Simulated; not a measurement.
A set of 12 reactions (ligand exchange), with CCSD(T)/CBS values in kJ/mol:

```csv
reaction,ΔE
`F[SiH](F)O[SiH3]` + `CC(O)O` → `CC(O)O[SiH3]` + `O[SiH](F)F`,27.0
`N[CH]([AsH2])[InH2]` + `N[SiH3]` → `[SiH3]N[AsH2]` + `N[CH2][InH2]`,11.4
`[SiH3][SiH]1[CH2][AlH]1` + `OB(F)F` → `FB(F)O[SiH3]` + `[CH2]1[AlH][SiH2]1`,-70.1
`N=C(S)[SiH2]O` + `N=CF` → `O[SiH2]/N=C/F` + `N=CS`,-54.8
`N[SiH2]N[SiH](N)F` + `[OH][SbH2]` → `N[SiH](F)[O][SbH2]` + `N[SiH2]N`,-50.5
`[AlH2][SiH]([SiH3])CCl` + `NC#C[SiH3]` → `[AlH2][NH]C#C[SiH3]` + `[SiH3][SiH2]CCl`,-80.0
`[SeH][SiH]1CS1` + NH₃ → `N[SiH]1CS1` + H₂Se,9.9
`B[SiH](B)F` + `C[SiH](O)Br` → `BO[SiH](C)Br` + `B[SiH2]F`,-155.5
`BC(=C)C[SiH3]` + `B1N[SiH2]1` → `BN1B[SiH2]1` + `C=CC[SiH3]`,-65.5
`BC[SiH](O)F` + `N[SiH3]` → `O[SiH](F)N[SiH3]` + `BC`,-62.8
`CN([SiH2]O)[SiH2]O` + `N[Si](O)(Cl)Cl` → `O[SiH2]N[Si](O)(Cl)Cl` + `CN[SiH2]O`,-7.8
`O=COC(F)[SiH3]` + `C[O][Al]([OH])[OH]` → `C[O][Al]([OH])[O][SiH3]` + `O=COCF`,-137.3
```

Computed with an electronic-structure code on PBE0-D4/def2-TZVP structures; ΔE is electronic, products minus reactants. CCSD(T)/CBS adds triple-zeta CCSD(T) − MP2 to the extrapolated MP2 energy (def2 sets, frozen cores). This one scheme is used for every species. DFT in def2-TZVPP. B3LYP here is the variant with VWN-RPA as its local correlation; programs differ in this. def2 core potentials past Kr. For As, Br, In, Sb, Se outer-core shells are correlated without core-valence functions, which leaves a few kJ/mol of doubt a bond. Scalar relativity is left out up to krypton. Each species was taken in one conformer, which may not be the lowest. Close contacts that the SMILES don't draw, and that count in the energies: Cl···Al 2.56 Å in `[AlH2][SiH]([SiH3])CCl`.

Q: Give the mean, mean absolute and largest difference (level minus CCSD(T)/CBS, kJ/mol) for: r2SCAN-D4, PBE0-D4, B3LYP-D4, ωB97X-V, B2PLYP, PBE, r2SCAN, B3LYP, MP2/def2-TZVPP, SCS-MP2/def2-TZVPP, CCSD/def2-TZVPP, CCSD(T)/def2-TZVPP, MP2/def2-QZVPP, SCS-MP2/def2-QZVPP. (Best estimate.)

A: Computed: 
| level | mean | mean absolute | largest |
| --- | --- | --- | --- |
| r2SCAN-D4 | 2.0 | 2.6 | 7.2 |
| PBE0-D4 | 5.4 | 6.3 | 18.0 |
| B3LYP-D4 | -2.3 | 2.4 | -7.8 |
| ωB97X-V | -1.6 | 3.0 | -13.8 |
| B2PLYP | -4.7 | 4.8 | -9.8 |
| PBE | 7.9 | 8.8 | 22.8 |
| r2SCAN | 1.6 | 2.4 | 6.5 |
| B3LYP | -4.9 | 5.2 | -11.9 |
| MP2/def2-TZVPP | -2.6 | 3.0 | -8.1 |
| SCS-MP2/def2-TZVPP | -5.8 | 5.9 | -13.0 |
| CCSD/def2-TZVPP | -3.9 | 4.2 | -10.2 |
| CCSD(T)/def2-TZVPP | -1.2 | 1.4 | -5.4 |
| MP2/def2-QZVPP | -2.2 | 3.0 | -8.1 |
| SCS-MP2/def2-QZVPP | -5.5 | 5.7 | -13.0 |

The largest T1 diagnostic in the set is 0.015, for `O=COC(F)[SiH3]` (customary mark 0.02).

CCSD(T)/CBS is a level of theory with its own doubt, and the functionals carry their triple-zeta basis error, so these figures describe this set and don't rank the functionals.

Wall-clock times of runs on species here (3 to 15 atoms): PBE0-D4/def2-TZVPP single point (47 runs), 0.46 to 19 s each on 2 to 4 threads, plus one NVIDIA H100 GPU for 4 of the runs; wB97X-V/def2-TZVPP single point (47 runs), 1.3 to 43 s each on 2 to 4 threads, plus one NVIDIA H100 GPU for 4 of the runs; MP2/def2-QZVPP single point (36 runs), 3.4 s to 1.7 min each on 2 to 4 threads, plus one NVIDIA H100 GPU for 4 of the runs; PBE0-D4/def2-TZVP vibrational analysis (34 runs), 4.5 s to 7 min each on 2 to 4 threads, plus one NVIDIA H100 GPU for one of the runs. They ran on various AMD EPYC, Arm Neoverse and Intel Xeon processors (where recorded). Some hosts and some GPUs were shared, and the program was a development build.
